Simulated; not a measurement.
A set of 12 reactions (group exchange), with CCSD(T)/CBS values in kJ/mol:

```
                                                                              reaction      ΔE
                      `[CH3][SnH]([CH3])[OH]` + `C#C` → `C#[C][SnH]([CH3])[CH3]` + H₂O    -0.9
                               `CC(=O)OBCl` + `C=CB[SeH]` → `ClBB[SeH]` + `C=COC(C)=O`   203.3
`CC(F)(F)[SeH]` + `[SeH][SiH]([SeH])[SeH]` → `[SeH][Si]([SeH])([SeH])[SeH]` + `CC(F)F`  -121.1
                                  `[AlH2][BH]Cl` + `C=CCC` → `[BH2][AlH2]` + `C=CCCCl`   156.2
                                         `FC1=C(F)N1` + SiH₄ → `FC1=C([SiH3])N1` + H–F  -171.5
                                `[OH][AlH][SiH2]O` + SiH₄ → `O[SiH2][AlH][SiH3]` + H₂O   131.4
                       `C[CH]([SiH3])[SnH3]` + `FCCF` → `FC[CH](F)[SnH3]` + `CC[SiH3]`    21.9
                           `OB[SiH2][SiH2]F` + `[AlH3]` → `OB[SiH2][AlH2]` + `F[SiH3]`   -10.9
                                        `BrB1CN1` + `[SiH3]Cl` → `Cl[SiH2]B1CN1` + HBr    70.7
                              `C#C[CH](F)[SnH3]` + `COBO` → `OB[O][SnH3]` + `C#CC(C)F`  -133.4
     `BN([SiH3])[SiH3]` + `[SiH3][CH2][InH2]` → `B[SiH2][CH2][InH2]` + `[SiH3]N[SiH3]`   146.8
                                 `O[SiH2]OP` + `N#C[SiH3]` → `N#C[SiH2]P` + `O[SiH2]O`   -36.6
```

Program: an electronic-structure code. Geometries: PBE0-D4/def2-TZVP. ΔE: electronic, gas phase. CCSD(T)/CBS adds triple-zeta CCSD(T) − MP2 to the extrapolated MP2 energy (def2 sets, frozen cores). This one scheme is used for every species. Functionals use def2-TZVPP. B3LYP here is the variant with VWN-RPA as its local correlation; programs differ in this. def2 core potentials past Kr. For Br, In, Se, Sn outer-core shells are correlated without core-valence functions, which leaves a few kJ/mol of doubt a bond. Scalar relativity is left out up to krypton. One conformer a species, not always the lowest.

Problem. Give the mean, mean absolute and largest difference (level minus CCSD(T)/CBS, kJ/mol) for: PBE-D4, r2SCAN-D4, ωB97X-V, ωB97M-V, B2PLYP, PBE0, B3LYP, HF/def2-TZVPP, SCS-MP2/def2-TZVPP, CCSD/def2-TZVPP, CCSD(T)/def2-TZVPP, MP2/def2-QZVPP, SCS-MP2/def2-QZVPP, MP2/CBS(def2). (Best estimate.)

Solution. The calculation gave: 
```csv
level,mean,mean absolute,largest
PBE-D4,-1.1,10.2,21.1
r2SCAN-D4,1.3,4.9,11.4
ωB97X-V,3.0,6.4,24.5
ωB97M-V,4.0,5.1,16.5
B2PLYP,4.2,5.5,12.2
PBE0,-0.6,7.6,20.6
B3LYP,4.9,8.1,20.5
HF/def2-TZVPP,6.6,9.7,24.7
SCS-MP2/def2-TZVPP,3.9,5.1,15.2
CCSD/def2-TZVPP,2.0,3.3,10.3
CCSD(T)/def2-TZVPP,1.5,2.6,7.6
MP2/def2-QZVPP,1.5,6.3,-11.7
SCS-MP2/def2-QZVPP,3.2,4.7,14.4
MP2/CBS(def2),0.7,6.4,-14.8
```

The largest T1 diagnostic in the set is 0.015, for `OB[SiH2][AlH2]` (customary mark 0.02).

CCSD(T)/CBS is a level of theory with its own doubt, and the functionals carry their triple-zeta basis error, so these figures describe this set and don't rank the functionals.

Wall-clock times of runs on species here (2 to 14 atoms): PBE-D4/def2-TZVPP single point (46 runs), 0.2 to 4.8 s each on 2 to 4 threads, plus one NVIDIA H100 GPU for 3 of the runs; B97M-V/def2-TZVPP single point (37 runs), 0.45 to 16 s each on 2 to 4 threads, plus one NVIDIA H100 GPU for one of the runs; MP2/def2-QZVPP single point (35 runs), 3.3 to 44 s each on 2 to 4 threads, plus one NVIDIA H100 GPU for 4 of the runs; PBE0-D4/def2-TZVP vibrational analysis (37 runs), 0.8 s to 3.5 min each on 2 to 4 threads, plus one NVIDIA H100 GPU for one of the runs. They ran on various AMD EPYC, Arm Neoverse and Intel Xeon processors (where recorded). Some hosts and some GPUs were shared with other jobs. The program was a development build.
